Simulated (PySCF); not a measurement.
**Electrostatic potential from atomic charges**

Species: `C#C[Si@@H](C#N)CCNC`. Coordinates (GFN2-xTB, Å) and charges (e) from the PBE0/pcSseg-1 density (PySCF):

```
atom       x       y       z  Mulliken      IAO  Hirshfeld  ESP-fitted
  C1   3.149   1.788   0.308   -0.1756  -0.1636    -0.0649     -0.2551
  C2   2.599   0.826  -0.159   -0.1853  -0.3340    -0.1516     -0.2335
 Si3   1.745  -0.651  -0.875   +0.9201  +0.9269    +0.4320     +0.4519
  C4   2.919  -2.078  -0.573   -0.1946  -0.1516    -0.0311     +0.2381
  N5   3.642  -2.949  -0.396   -0.2061  -0.1923    -0.1979     -0.4133
  C6   0.129  -1.023   0.055   -0.5425  -0.5357    -0.1515     -0.4308
  C7  -0.839   0.153   0.020   -0.0591  -0.1354    -0.0259     +0.3964
  N8  -2.112  -0.221   0.604   -0.5137  -0.4081    -0.1666     -0.7030
  C9  -3.065   0.868   0.635   -0.1162  -0.3049    -0.0727     -0.1398
 H10   3.634   2.628   0.716   +0.0707  +0.2087    +0.1046     +0.2898
 H11   1.569  -0.506  -2.325   -0.0373  -0.0980    -0.0531     -0.0580
 H12  -0.369  -1.891  -0.381   +0.1608  +0.1656    +0.0473     +0.1049
 H13   0.340  -1.278   1.097   +0.1548  +0.1535    +0.0471     +0.1314
 H14  -0.381   1.025   0.526   +0.1138  +0.1044    +0.0217     -0.0247
 H15  -1.036   0.448  -1.017   +0.1237  +0.1305    +0.0385     +0.0373
 H16  -1.961  -0.570   1.547   +0.1727  +0.2355    +0.1073     +0.3505
 H17  -3.288   1.165  -0.391   +0.1107  +0.1425    +0.0428     +0.0930
 H18  -2.701   1.754   1.178   +0.0849  +0.1059    +0.0270     +0.0489
 H19  -3.984   0.522   1.104   +0.1181  +0.1498    +0.0470     +0.1159
```

Points outside the species (Å): A (-0.4, 1.3, -9.1); B (-3.3, -0.3, -3.6); C (-5.7, -7.1, 0.2); D (2.7, -2.4, 4.0); E (5.9, -0.4, -2.0).

Question: Find the potential V = 14.3996 V·Å × Σ q/r of each set of charges at these points.

Answer: In volts:

```json
{"point": "A", "nearest atom": "H11", "distance (Å)": "7.28", "Mulliken": "+0.135", "IAO": "+0.066", "Hirshfeld": "+0.038", "ESP-fitted": "+0.035"}
{"point": "B", "nearest atom": "H15", "distance (Å)": "3.52", "Mulliken": "+0.235", "IAO": "+0.097", "Hirshfeld": "+0.109", "ESP-fitted": "+0.067"}
{"point": "C", "nearest atom": "H12", "distance (Å)": "7.48", "Mulliken": "-0.023", "IAO": "-0.019", "Hirshfeld": "+0.008", "ESP-fitted": "-0.014"}
{"point": "D", "nearest atom": "H13", "distance (Å)": "3.91", "Mulliken": "-0.194", "IAO": "-0.149", "Hirshfeld": "-0.098", "ESP-fitted": "-0.087"}
{"point": "E", "nearest atom": "C4", "distance (Å)": "3.71", "Mulliken": "-0.159", "IAO": "-0.205", "Hirshfeld": "-0.180", "ESP-fitted": "-0.268"}
```

Question: How far are the other sets from the ESP-fitted one at these points?

Answer: Root-mean-square difference: IAO 0.044 V, Hirshfeld 0.045 V, Mulliken 0.111 V. The ESP scheme is a least-squares fit of atom-centred charges to the potential on four shells outside the van der Waals surface, with the total charge fixed.

Question: What energy would a point charge of +2 e have at E in the field of the ESP charges, leaving out polarisation?

Answer: -0.535 eV = -51.6 kJ/mol, an attraction.

Geometry: GFN2-xTB, one conformer, isolated molecule.

The run behind these numbers computed NMR shieldings as well. The run took 48 s of wall time (with the writing of density and orbital grids) on one thread of an Arm Neoverse V2 (shared host), and the process peaked at 0.93 GiB of memory.

The values belong to the conformer `[CH:1]#[C:2][Si@@H:3]([C:4]#[N:5])[CH2:6][CH2:7][NH:8][CH3:9]`: C2–Si3–C6–C7 59°, Si3–C6–C7–N8 173°, C6–C7–N8–C9 178°.
